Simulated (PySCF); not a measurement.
CH6Cl2GaN (SMILES N.[CH3][Ga]([Cl])[Cl]), singlet, at a GFN2-xTB geometry (such geometries of metal compounds can be far from the true shape).

The PySCF input:
```python
from pyscf import gto, scf, dft

mol = gto.M(
    atom='''
Ga   -0.152520    0.222975   -0.001381
Cl    1.906648    0.661319    0.173187
Cl   -0.878517   -1.236562    1.342299
C    -1.419574    1.626541   -0.741390
H    -1.625635    2.392061    0.010424
H    -2.371828    1.178072   -1.027126
H    -0.984591    2.123370   -1.609438
N     0.058515   -1.186812   -1.787216
H    -0.821897   -1.618106   -2.058168
H     0.690646   -1.922986   -1.476363
H     0.471054   -0.737057   -2.600902
''',
    basis='def2-svpd',
    charge=0,
    spin=0,
    verbose=4,
    max_memory=1800,
)

mf = dft.RKS(mol)
mf.xc = 'pbe0'
mf = mf.density_fit(auxbasis='def2-universal-jkfit')
mf.kernel()
```

Question: What does this run give for the Mulliken (on the basis functions themselves) charges in atom order, total energy?

Answer: 
```yaml
Mulliken (on the basis functions themselves) charges in atom order: Ga1 1.55, Cl2 -0.71, Cl3 -0.71, C4 -0.01, H5 -0.05, H6 -0.08, H7 -0.08, N8 -0.56, H9 0.21, H10 0.23, H11 0.21
total_energy: -2940.6277 Eh
```
